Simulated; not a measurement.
Species: Ni+. Configuration: [Ar] 3d9. Calculated with a radial shooting solver on a logarithmic mesh with Libxc functionals: non-relativistic Kohn-Sham, r2SCAN, spin-unpolarised, spherical densities, point nucleus; meta-GGA in the generalised Kohn-Sham scheme.

Local quantities along the radius. ELF = 1/(1 + alpha^2) is the electron localisation function; alpha = (tau - tau_W)/tau_unif compares the Pauli kinetic energy density with that of the uniform gas; -r V(r) is the screened charge that the Kohn-Sham potential presents (atomic units); s = |grad rho|/(2 (3 pi^2)^(1/3) rho^(4/3)) is the reduced gradient.

r (bohr),ELF,alpha,-r V(r),s
0.00424,1.000,0.01796,27.60,0.3974
0.005434,1.000,0.01966,27.48,0.4062
0.006908,1.000,0.02198,27.33,0.4172
0.008852,0.999,0.02547,27.13,0.4321
0.01134,0.999,0.03079,26.87,0.4518
0.01454,0.998,0.03929,26.55,0.4780
0.01863,0.997,0.05371,26.15,0.5128
0.02368,0.994,0.07892,25.66,0.5576
0.03035,0.983,0.1303,25.06,0.6178
0.03889,0.945,0.2419,24.33,0.6912
0.04983,0.802,0.4974,23.44,0.7602
0.06386,0.490,1.020,22.24,0.7597
0.08118,0.290,1.563,21.06,0.5979
0.104,0.349,1.367,19.69,0.3598
0.1333,0.610,0.7988,18.25,0.2942
0.1708,0.791,0.5148,16.54,0.3896
0.2172,0.798,0.5026,14.79,0.5550
0.2783,0.548,0.9080,12.77,0.7335
0.3566,0.203,1.984,10.73,0.6108
0.457,0.322,1.450,8.839,0.2342
0.5856,0.678,0.6895,7.109,0.2646
0.7444,0.772,0.5441,5.368,0.4358
0.954,0.703,0.6504,3.968,0.6456
1.222,0.488,1.024,2.890,0.8971
1.567,0.235,1.805,2.171,1.186
2.007,0.099,3.023,1.767,1.547
2.552,0.041,4.830,1.556,2.157
3.27,0.012,8.894,1.392,3.490
4.191,0.002,20.96,1.251,6.592

On this mesh the ELF has minima near r = 0.092, 0.40 bohr, which separate the shells, and maxima near 0.19 (0.81), 0.74 (0.77).

The run behind this took 0.08 s of wall time on one thread of Intel Xeon Platinum 8375C. The host was shared with other jobs, which can slow a run.
